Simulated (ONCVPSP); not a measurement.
Mo (Z = 42): excitation energies, all-electron against ONCV

ONCVPSP 4.0.1 input, shortened (lines: element, Z, core and valence counts, functional; n l f; lmax; l rc ep ncon nbas qcut; lloc lpopt rc5 dvloc0; l nproj debl; icmod fcfact rcfact), PBEsol, scalar-relativistic:

```
  Mo 42.00    6    3  -116133      upf
    1    0    2.00
    2    0    2.00
    2    1    6.00
    3    0    2.00
    3    1    6.00
    3    2   10.00
    4    0    2.00
    4    1    6.00
    4    2    4.00
    2
    0    1.85    0.00    3    7    8.20
    1    1.75    0.00    5    9    6.40
    2    2.05    0.00    5    9    6.40
    4    5    1.25    0.00
    0    2    2.70
    1    2    1.20
    2    2    3.20
    3    1.75    1.70
```

In the s channel the program set the typed energies aside and used -3.039, 0.050 Ha. In the p channel the program set the typed energies aside and used -2.084, 0.250 Ha.

Energies are relative to the spin-unpolarised reference configuration 4s2 4p6 4d4; without spin polarisation the order of configurations can differ from experiment. Not all tests gave a result: 1 of 4 tests not solved or not reliable.

```csv
valence configuration,charge,ΔE all-electron (eV),error AE − PS (meV)
4s2 4p6 4d5 5s1,0,-22.360,+2.0
4s2 4p6 4d5,+1,-15.455,+0.7
4s2 4p6 4d3,+3,26.725,+3.9
```

Timing: the ONCVPSP run behind this took 5.3 s of wall time on one thread (processor not recorded).
